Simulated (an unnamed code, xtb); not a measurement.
PBE against B3LYP (VWN5) for GaBr3, multiplicity 1. Each level is taken at its own relaxed geometries (xtb for GFN2-xTB; the unnamed code for the rest; where no basis is named, def2-TZVP; DFT functionals carry a dispersion term only where D3 is named).

The structure compared is the lowest at B3LYP (VWN5) among those that both levels reach and that pass the checks made (modes over 15 cm⁻¹, clear bonding, no singlet with degenerate open orbitals and, where defined, T1 under 0.022 for singlets or 0.03 for open shells and <S²> within 0.1 of the pure value). Its geometry at B3LYP (VWN5):

```xyz
4

Ga     0.0000    -0.0001     0.0001
Br     2.1363    -0.4676    -0.6589
Br    -0.8021    -0.8507     1.9621
Br    -1.3341     1.3183    -1.3031
```
Charge 0, spin multiplicity 1.

```
quantity                               GFN2-xTB    PBE  B3LYP (VWN5)  PBE − B3LYP (VWN5)
-------------------------------------  --------  -----  ------------  ------------------
mean Br–Ga bond (Å)                       2.294  2.283         2.284              -0.001
highest mode (cm⁻¹)                         318    335           338                  -3
harmonic zero-point energy (kcal/mol)      1.51   1.64          1.66               -0.02
```

The ab initio and DFT runs are restricted. Only some starts were tried; other isomers or loose complexes may lie lower. Modes are matched by rank, not by symmetry. 

B3LYP (VWN5) is itself an approximate functional, so these are differences between two approximations. Differences are taken before rounding.
Bonds are judged by distance (1.2 times the sum of covalent radii, 1.32 for bridging hydrogen, 1.5 where pieces are held stiffly; atoms across a flat four-ring of two O, N, S or halogen bridges, and doubly bridged s-block atoms, are not joined).
